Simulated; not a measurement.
The numbers below are computed, except where a source is named.
Cf+, configuration [Rn] 5f10 7s1. Level of theory: Dirac Kohn-Sham, PBE, spin-unpolarised, spherical densities, point nucleus; open shells fill j = l - 1/2 first (a radial shooting solver on a logarithmic mesh with Libxc functionals).

Unscreened Slater integrals over Kohn-Sham orbitals (eV). Large and small components are both included.

F0(7s1/2,7s1/2): 6.8423
F0(7s1/2,5f7/2): 8.6375
G3(7s1/2,5f7/2): 0.54334
F0(7s1/2,5f5/2): 8.6677
G3(7s1/2,5f5/2): 0.49517
F0(7s1/2,6p3/2): 8.3492
G1(7s1/2,6p3/2): 1.0783
F0(5f7/2,5f7/2): 20.478
F2(5f7/2,5f7/2): 9.9193
F4(5f7/2,5f7/2): 6.4066
F6(5f7/2,5f7/2): 4.6806
F0(5f7/2,5f5/2): 20.861
F2(5f7/2,5f5/2): 10.129
F4(5f7/2,5f5/2): 6.5503
G2(5f7/2,5f5/2): 10.113
G4(5f7/2,5f5/2): 6.5423
G6(5f7/2,5f5/2): 4.7832
F0(5f7/2,6p3/2): 15.993
F2(5f7/2,6p3/2): 6.8600
G2(5f7/2,6p3/2): 4.5177
G4(5f7/2,6p3/2): 3.2954
F0(5f5/2,5f5/2): 21.262
F2(5f5/2,5f5/2): 10.359
F4(5f5/2,5f5/2): 6.7103
F0(5f5/2,6p3/2): 16.166
F2(5f5/2,6p3/2): 6.8085
G2(5f5/2,6p3/2): 4.3189
G4(5f5/2,6p3/2): 3.1766
F0(6p3/2,6p3/2): 14.118
F2(6p3/2,6p3/2): 7.6751

Time and hardware: the calculation behind this took 0.29 s on one thread (processor not recorded).
